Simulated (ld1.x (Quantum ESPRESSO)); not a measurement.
As PAW: all-electron and pseudo phase curves

* Element: arsenic
* Generator: ld1.x (Quantum ESPRESSO) 7.5
* Type: PAW
* Functional: PBE
* Relativity: fully relativistic
* Frozen core: [Ne]
* Valence charge: 23
* Reference configuration: 3s2 3p6 3d10 4s2 4p3
* Partial waves: 3s (bound): rcut 1.05, rcutus 1.15 bohr; 4s (bound): rcut 1.05, rcutus 1.15 bohr; 3p (bound): rcut 0.90, rcutus 1.10 bohr; 4p (bound): rcut 0.90, rcutus 1.10 bohr; 3d (bound): rcut 0.55, rcutus 0.60 bohr; 3d channel at 1.5 Ry: rcut 0.55, rcutus 0.60 bohr
* Local potential: all-electron potential smoothed inside 0.50 bohr (lloc = -1)
* Core correction: a·sin(br)/r model core, default radius (ld1.x builds one for every PAW set, though the input has nlcc=.false.)
* Augmentation charge: PSQ, radius 0.50 bohr

Open shells are filled in proportion to 2j + 1 (rel_dist='average').

The phase is arctan(r·u′/u) with u = r·R(r), unwrapped; energies in Ry, scanned from -16 to 5 Ry. A pole is an energy at which the radial function vanishes at the test radius. The pseudo phase is shifted by a multiple of π to meet the all-electron one at the reference energy, and phase errors are pseudo minus all-electron; the curves can meet again beyond the range given. Levels narrower than the energy grid can be missing from the lists of poles.

| channel | radius (bohr) | reference energy (Ry) | poles, all-electron | poles, pseudo | unbroken range about the reference energy with phases within 0.05 rad | phase error 1 Ry above the reference energy (rad) |
| --- | --- | --- | --- | --- | --- | --- |
| s | 1.25 | -1.07 | -13.49 | -13.33, -11.74 | -8.8 to 0.8 | -0.008 |
| p1/2 | 1.25 | -0.40 | -9.44 | -9.71 | -8.4 to 2.1 | -0.004 |
| p3/2 | 1.25 | -0.38 | -9.02 | -9.13 | -9.9 to 2.2 | -0.003 |
| d3/2 | 1.25 | -3.02 | -2.00 | -2.00 | the whole range | +0.000 |
| d5/2 | 1.25 | -2.96 | -1.93 | -1.93 | the whole range | -0.000 |

The ghost test of this file was not conclusive.

Phases in the p3/2 channel:

```
E (Ry)  all-electron  pseudo
-16.00         1.326   1.351
-15.04         1.310   1.341
-14.08         1.288   1.329
-13.12         1.255   1.316
-12.16         1.196   1.302
-11.20         1.040   1.332
-10.24        -0.181  -0.840
 -9.28        -1.502  -1.522
 -8.32        -1.669  -1.700
 -7.36        -1.736  -1.762
 -6.40        -1.779  -1.800
 -5.44        -1.814  -1.830
 -4.48        -1.847  -1.859
 -3.52        -1.882  -1.891
 -2.56        -1.922  -1.927
 -1.60        -1.971  -1.973
 -0.64        -2.033  -2.033
  0.32        -2.116  -2.118
  1.28        -2.236  -2.248
  2.24        -2.418  -2.468
  3.20        -2.706  -2.863
  4.16        -3.126  -3.454
```

Run time: the calculation behind this needed 1.9 s of wall time on one thread (processor not recorded).
